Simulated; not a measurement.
Ionisation ladder of vanadium, from V to V21+. Each ion is in the ground configuration listed by NIST, and IE = E(next ion) - E(this ion). Method: Dirac Kohn-Sham, PBE, spin-unpolarised, spherical densities, finite nucleus; open shells fill j = l - 1/2 first; Fermi nuclear charge, rms radius 3.6002 fm; computed with a radial shooting solver on a logarithmic mesh with Libxc functionals.

species  configuration  IE, Delta-SCF (eV)  -e(HOMO) (eV)   HOMO  IE, NIST (eV)       kind  error (eV)
V         [Ar] 3d3 4s2               7.176          4.698  4s1/2          6.746       exp.      +0.429
V+            [Ar] 3d4              14.845          8.993  3d3/2          14.63       exp.      +0.211
V2+           [Ar] 3d3              28.923         21.336  3d3/2         29.311       exp.      -0.388
V3+           [Ar] 3d2              45.914         36.989  3d3/2         46.709       exp.      -0.795
V4+           [Ar] 3d1              65.282         55.232  3d3/2         65.282       exp.      0.000
V5+               [Ar]              128.48         117.10  3p3/2         128.13       exp.        +0.4
V6+       [Ne] 3s2 3p5              151.88         140.02  3p3/2          150.7  semi-emp.        +1.2
V7+       [Ne] 3s2 3p4              176.19         163.88  3p3/2          173.6  semi-emp.        +2.6
V8+       [Ne] 3s2 3p3              201.34         188.63  3p3/2          206.0  semi-emp.        -4.7
V9+       [Ne] 3s2 3p2              228.54         215.40  3p1/2          230.5  semi-emp.        -2.0
V10+      [Ne] 3s2 3p1              255.21         241.78  3p1/2          254.8  semi-emp.        +0.4
V11+          [Ne] 3s2              309.53         296.06  3s1/2          308.5  semi-emp.        +1.0
V12+          [Ne] 3s1              336.66         323.02  3s1/2         336.27  semi-emp.        +0.4
V13+              [Ne]              897.68         856.37  2p3/2          896.0       exp.        +1.7
V14+      [He] 2s2 2p5              982.07         939.44  2p3/2            977  semi-emp.        +4.9
V15+      [He] 2s2 2p4              1069.0         1025.1  2p3/2           1063  semi-emp.        +6.1
V16+      [He] 2s2 2p3              1158.2         1113.2  2p3/2           1165  semi-emp.        -7.0
V17+      [He] 2s2 2p2              1258.9         1212.5  2p1/2           1259  semi-emp.        0.0
V18+      [He] 2s2 2p1              1352.9         1305.7  2p1/2         1354.2  semi-emp.        -1.3
V19+          [He] 2s2              1489.5         1449.8  2s1/2         1486.7  semi-emp.        +2.8
V20+          [He] 2s1              1566.7         1528.8  2s1/2         1569.7     theory        -2.9
V21+              [He]              6886.6         6713.4  1s1/2         6851.3     theory       +35.3

Reference values: NIST Atomic Spectra Database (exp. = measured, semi-emp. = semi-empirical, theory = theoretical value adopted there). Errors are taken from the NIST values before rounding. The ionisation energy per charge of the ion left behind rises most, in proportion, at V21+ ([He]), from 74.606 to 313.03 eV. Against the entries that are not theoretical the mean signed error is +0.3 % and the largest +6.4 %. Spin polarisation and multiplet splitting are left out, so open shells lie too high by an amount that depends on their filling.

Beside tabulated values, note that spin-unpolarised runs miss the spin-polarisation part of the exchange energy of open shells.

Timing: 23 timed runs behind this needed 0.02 to 0.1 s of wall time each (median 0.06 s), on one thread (processor not recorded).
